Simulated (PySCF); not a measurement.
Input for PySCF:
```python
from pyscf import gto, scf, mp

mol = gto.M(
    atom='''
C    -0.838092   -0.531368    0.745380
C     0.074855    0.047460   -0.066575
C     0.898241    0.569503   -0.798875
H    -0.839742   -0.327962    1.800851
H    -1.576441   -1.203947    0.348046
H     1.606158    1.018337   -1.428479
''',
    basis='def2-svp',
    charge=0,
    spin=1,
    verbose=4,
)

mf = scf.UHF(mol)
mf.kernel()

pt = mp.MP2(mf, frozen=4)
pt.kernel()
print('E(MP2) = %.10f' % pt.e_tot)
```

Q: What does this run give for the total energy, SCF-reference <S^2>, SCF-reference Mulliken (on the basis functions themselves) charges in atom order, nuclear repulsion energy, SCF-reference dipole moment, SCF-reference HOMO energy?

A: 
```yaml
total_energy: -115.4560 Eh
SCF-reference <S^2>: 0.960
SCF-reference Mulliken (on the basis functions themselves) charges in atom order: C1 -0.09, C2 0.11, C3 -0.26, H4 0.08, H5 0.08, H6 0.07
nuclear_repulsion_energy: 53.8284 Eh
SCF-reference dipole moment: 0.13 D
SCF-reference HOMO energy: -9.68 eV
```

These values belong to the state on which the SCF converged, which isn't shown to be the lowest. `frozen=4` freezes the three carbon 1s orbitals and also one valence orbital, so the total energy lacks part of the valence correlation and isn't the usual frozen-core MP2 energy.
